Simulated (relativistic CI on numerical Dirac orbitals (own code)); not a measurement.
# Th XXXI: sensitivity of the levels to the model

Base calculation: Dirac-Coulomb-Breit CI, separate exchange-only KLI orbitals for each configuration, model QED (radiative potential, 1s self-energy scaled to tabulated hydrogen-like ionisation energies), unscaled Slater integrals.

CI space (outside the closed core [Ar] 3d10 4s2): 4p⁶4d¹⁰4f¹⁴, 4p⁶4d¹⁰4f¹³5s, 4p⁶4d¹⁰4f¹²5s², 4p⁶4d¹⁰4f¹³5p, 4p⁶4d¹⁰4f¹²5s5p, 4p⁶4d¹⁰4f¹²5p², 4p⁶4d¹⁰4f¹³5d, 4p⁶4d¹⁰4f¹²5s5d, 4p⁶4d⁹4f¹³5s², 4p⁶4d¹⁰4f¹²5p5d, 4p⁶4d⁹4f¹⁴5s, 4p⁶4d¹⁰4f¹³5f, 4p⁶4d⁹4f¹³5s5p, 4p⁶4d¹⁰4f¹³6s, 4p⁶4d¹⁰4f¹²5d², 4p⁶4d⁹4f¹⁴5p, 4p⁶4d¹⁰4f¹³6p, 4p⁶4d⁹4f¹³5p², 4p⁶4d¹⁰4f¹³5g, 4p⁶4d⁹4f¹³5s5d, 4p⁶4d¹⁰4f¹³6d, 4p⁵4d¹⁰4f¹³5s², 4p⁶4d⁸4f¹⁴5s², 4p⁶4d⁹4f¹⁴5d, 4p⁶4d⁹4f¹³5p5d, 4p⁶4d¹⁰4f¹³6f, 4p⁶4d¹⁰4f¹³7s, 4p⁶4d¹⁰4f¹³7p, 4p⁵4d¹⁰4f¹³5s5p, 4p⁶4d⁸4f¹⁴5s5p, 4p⁵4d¹⁰4f¹⁴5s, 4p⁶4d⁹4f¹³5d², 4p⁶4d⁹4f¹⁴5f, 4p⁵4d¹⁰4f¹³5p², 4p⁶4d⁸4f¹⁴5p², 4p⁶4d⁹4f¹⁴6s. Levels of other configurations are missing.

The lowest level and the first level of each name with at least 55 % of one term (blank where a level has no safe partner in the second run):

```
             Level  Base (cm⁻¹)  Shift (cm⁻¹)
   4p⁶4d¹⁰4f¹⁴ ¹S0            0             0
4p⁶4d¹⁰4f¹³5s ³F°4      1061385       +918152
4p⁶4d¹⁰4f¹³5s ³F°2      1140662       +838875
 4p⁶4d¹⁰4f¹³5p ³D3      1582893       +815371
 4p⁶4d¹⁰4f¹³5p ³G3      1663506       +746345
 4p⁶4d¹⁰4f¹³5p ³G5      2099475       +310376
 4p⁶4d¹⁰4f¹³5p ³F4      2124572              
 4p⁶4d¹⁰4f¹³5p ³D1      2166855       +231410
4p⁶4d¹⁰4f¹²5s² ³H6      2186367      +1848091
4p⁶4d¹⁰4f¹²5s² ³F4      2198364              
4p⁶4d¹⁰4f¹²5s² ³H5      2261683      +1772775
4p⁶4d¹⁰4f¹²5s² ³F3      2279115      +1771840
4p⁶4d¹⁰4f¹²5s² ³P0      2304583      +1809441
4p⁶4d¹⁰4f¹²5s² ³P2      2316730
```

At this charge energies of transitions that change n are usually good to better than 1 %, and those within a shell (Δn = 0) to a few per cent.

Question: One thing was changed in a second run, which moved the levels as shown. Which?
A. only the first 3 configurations
B. non-relativistic limit
C. QED terms removed
D. Breit term removed
E. configuration mixing switched off

Answer: B. Non-relativistic limit. Without relativity the fine structure collapses and s electrons lose their extra binding.

LS names give the leading component of a level, which can be under half, so a name can repeat, a term be missing and a line seem to break the LS rules.

Time and hardware: of two timed runs behind this, the shorter needed 6.5 s of wall time and the longer 11 s, on one thread (processor not recorded).
